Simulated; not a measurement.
Consider the ligand exchange at the Si–C bond: `F[SiH2]C[SiH](F)F` + `N[SiH](Cl)Cl` → `F[SiH](F)N[SiH](Cl)Cl` + `C[SiH2]F`.

Gas-phase electronic energies from the program, PBE0-D4/def2-TZVP geometries. CCSD(T)/CBS is the MP2 limit (def2-TZVPP, def2-QZVPP) plus CCSD(T) − MP2 in def2-TZVPP, frozen cores. DFT in def2-TZVPP. B3LYP here is the variant with VWN-RPA as its local correlation; programs differ in this. Each species was taken in one conformer, which may not be the lowest.

(1) Is it downhill or uphill in electronic energy at CCSD(T)/CBS, and by how much? (Best estimate.)

(2) What do these levels give: PBE-D4, PBE0-D4, B3LYP-D4, B2PLYP, PBE, PBE0, B3LYP, CCSD(T)/def2-TZVPP, HF/def2-QZVPP, MP2/def2-QZVPP, SCS-MP2/def2-QZVPP, HF/CBS(def2)? (Best estimate.)

Largest T1 diagnostic among the species: 0.012.

Answers

(1) The calculation gave: Downhill: ΔE = -65.1 kJ/mol.

(2) The program gave: PBE-D4 -57.4, PBE0-D4 -60.3, B3LYP-D4 -66.4, B2PLYP -65.0, PBE -54.9, PBE0 -58.0, B3LYP -62.4, CCSD(T)/def2-TZVPP -65.9, HF/def2-QZVPP -72.1, MP2/def2-QZVPP -66.5, SCS-MP2/def2-QZVPP -67.4, HF/CBS(def2) -72.2 kJ/mol.

From PBE to PBE0 (25 % exact exchange), in def2-TZVPP and without D4, ΔE moves by −3.1 kJ/mol. In def2-TZVPP, CCSD(T) changes the Hartree–Fock value by +5.2 kJ/mol (the triples alone add +0.5 kJ/mol) and MP2 changes it by +4.4 kJ/mol.

Wall times of runs on species here (7 to 11 atoms): PBE-D4/def2-TZVPP single point (4 runs), 1.8 to 2.6 s each on 2 to 4 threads, plus one NVIDIA H100 GPU for one of the runs; PBE0-D4/def2-TZVP vibrational analysis (3 runs), 59 s to 2.6 min each on 2 to 4 threads. They ran on AMD EPYC 7R13 or Intel Xeon at 2.6 GHz. The hosts and some GPUs were shared, so the times are rough. The program was a development build.
